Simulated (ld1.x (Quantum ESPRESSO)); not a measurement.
# Logarithmic derivatives: Pu (Z = 94), ultrasoft

```
Element                 : plutonium (Pu)
Generator               : ld1.x (Quantum ESPRESSO) 7.5
Type                    : ultrasoft
Functional              : PBE
Relativity              : scalar-relativistic
Frozen core             : [Xe] 4f14 5d10
Valence charge          : 16
Reference configuration : 5f6 6s2 6p6 6d0 7s2 7p0
Partial waves           : 6s (bound): rcut 1.85, rcutus 2.50 bohr; 7s (bound): rcut 1.85, rcutus 2.50 bohr; 6p (bound): rcut 2.30, rcutus 2.60 bohr; 7p (bound, empty): rcut 2.30, rcutus 2.60 bohr; 6d (bound, empty): rcut 2.95, rcutus 3.30 bohr; 6d channel at 4.1 Ry: rcut 2.95, rcutus 3.30 bohr; 5f (bound): rcut 1.20, rcutus 1.35 bohr; 5f channel at 3.95 Ry: rcut 1.20, rcutus 1.35 bohr
Local potential         : all-electron potential smoothed inside 2.05 bohr (lloc = -2)
Core correction         : a·sin(br)/r model core inside 1.25 bohr
Augmentation charge     : PSQ, radius 1.25 bohr
```

The phase is arctan(r·u′/u) with u = r·R(r), unwrapped; energies in Ry, scanned from -6 to 5 Ry. A pole is an energy at which the radial function vanishes at the test radius. The pseudo phase is shifted by a multiple of π to meet the all-electron one at the reference energy, and phase errors are pseudo minus all-electron; the curves can meet again beyond the range given. Levels narrower than the energy grid can be missing from the lists of poles.

For each channel, where are the poles, and over which energies does the pseudopotential scatter like the atom?

```json
{"channel": "s", "radius (bohr)": "3.58", "reference energy (Ry)": "-0.28", "poles, all-electron": "-3.59, 1.05", "poles, pseudo": "-3.59, 1.03, 4.00", "unbroken range about the reference energy with phases within 0.05 rad": "below 2.1", "phase error 1 Ry above the reference energy (rad)": "-0.003"}
{"channel": "p", "radius (bohr)": "3.58", "reference energy (Ry)": "-0.07", "poles, all-electron": "-1.58, 2.32", "poles, pseudo": "-1.58, 2.33", "unbroken range about the reference energy with phases within 0.05 rad": "below 4.5", "phase error 1 Ry above the reference energy (rad)": "+0.001"}
{"channel": "d", "radius (bohr)": "3.58", "reference energy (Ry)": "-0.10", "poles, all-electron": "0.45, 4.31", "poles, pseudo": "0.44, 4.31", "unbroken range about the reference energy with phases within 0.05 rad": "below 1.8", "phase error 1 Ry above the reference energy (rad)": "-0.005"}
{"channel": "f", "radius (bohr)": "3.58", "reference energy (Ry)": "-0.14", "poles, all-electron": "-0.10, 2.72", "poles, pseudo": "-0.10, 2.72", "unbroken range about the reference energy with phases within 0.05 rad": "the whole range", "phase error 1 Ry above the reference energy (rad)": "+0.001"}
```

Phases in the p channel:

```json
{"E (Ry)": "-6.00", "all-electron": "1.452", "pseudo": "1.452"}
{"E (Ry)": "-5.48", "all-electron": "1.446", "pseudo": "1.446"}
{"E (Ry)": "-4.96", "all-electron": "1.438", "pseudo": "1.438"}
{"E (Ry)": "-4.44", "all-electron": "1.430", "pseudo": "1.430"}
{"E (Ry)": "-3.92", "all-electron": "1.419", "pseudo": "1.419"}
{"E (Ry)": "-3.40", "all-electron": "1.405", "pseudo": "1.405"}
{"E (Ry)": "-2.88", "all-electron": "1.385", "pseudo": "1.385"}
{"E (Ry)": "-2.36", "all-electron": "1.351", "pseudo": "1.351"}
{"E (Ry)": "-1.84", "all-electron": "1.189", "pseudo": "1.189"}
{"E (Ry)": "-1.32", "all-electron": "-1.746", "pseudo": "-1.746"}
{"E (Ry)": "-0.80", "all-electron": "-1.848", "pseudo": "-1.848"}
{"E (Ry)": "-0.28", "all-electron": "-1.995", "pseudo": "-1.995"}
{"E (Ry)": "0.24", "all-electron": "-2.498", "pseudo": "-2.498"}
{"E (Ry)": "0.76", "all-electron": "-4.038", "pseudo": "-4.037"}
{"E (Ry)": "1.28", "all-electron": "-4.500", "pseudo": "-4.499"}
{"E (Ry)": "1.80", "all-electron": "-4.639", "pseudo": "-4.638"}
{"E (Ry)": "2.32", "all-electron": "-4.712", "pseudo": "-4.711"}
{"E (Ry)": "2.84", "all-electron": "-4.768", "pseudo": "-4.766"}
{"E (Ry)": "3.36", "all-electron": "-4.827", "pseudo": "-4.822"}
{"E (Ry)": "3.88", "all-electron": "-4.914", "pseudo": "-4.904"}
{"E (Ry)": "4.40", "all-electron": "-5.126", "pseudo": "-5.095"}
{"E (Ry)": "4.92", "all-electron": "-6.347", "pseudo": "-6.204"}
```

Run time: the run behind this needed 3.5 s of wall time on one thread (processor not recorded).
